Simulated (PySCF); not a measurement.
C4H8BF, SMILES CB(C)/C=C\F. Atoms are numbered in the order given.

```xyz
14

C     -2.1094    -1.2234     0.0504
B     -0.8453    -0.2835     0.1074
C     -0.9597     1.1408     0.7749
C      0.4938    -0.7857    -0.5193
C      1.6706    -0.1457    -0.5418
F      1.8643     1.0636    -0.0095
H     -2.7954    -0.8009    -0.7117
H     -1.9119    -2.2698    -0.2300
H     -2.6825    -1.2021     0.9936
H     -0.3449     1.1507     1.6953
H     -1.9880     1.4167     1.0557
H     -0.5305     1.9353     0.1424
H      0.5318    -1.7721    -0.9971
H      2.5979    -0.5286    -0.9848
```

Geometry: B3LYP-D3(BJ)/def2-SVP. The structure was generated by enumeration; whether it is a known compound was not checked. The values are those of a single conformer.

Two levels are set side by side: PBE/pcSseg-1 (PySCF) and B3LYP/pcSseg-1 (PySCF). GIAO shifts against BF3 (¹¹B), CFCl3 (¹⁹F), TMS (¹H), TMS (¹³C) at the same level; non-relativistic, no solvent, atoms listed together averaged. Differences are taken from unrounded values.

```
quantity            B3LYP
------------------  -----
δ(¹¹B) of B2 (ppm)   63.8
δ(¹³C) of C4 (ppm)  123.3
δ(¹³C) of C5 (ppm)  177.5
δ(¹⁹F) of F6 (ppm)  -71.7
δ(¹H) of H13 (ppm)   5.70
δ(¹H) of H14 (ppm)   7.41
```

Question: What does PBE give, and how far is it from B3LYP? (The exact figures need the calculation; the answer reports its results.)

Answer: 
```
quantity              PBE  PBE minus B3LYP
------------------  -----  ---------------
δ(¹¹B) of B2 (ppm)   62.8             -1.0
δ(¹³C) of C4 (ppm)  122.4             -0.9
δ(¹³C) of C5 (ppm)  175.3             -2.2
δ(¹⁹F) of F6 (ppm)  -71.1              0.6
δ(¹H) of H13 (ppm)   5.86             0.16
δ(¹H) of H14 (ppm)   7.51             0.10
```

Rough cost on one machine, each run with all the roots and properties that it gave: B3LYP against PBE within a factor of 2.
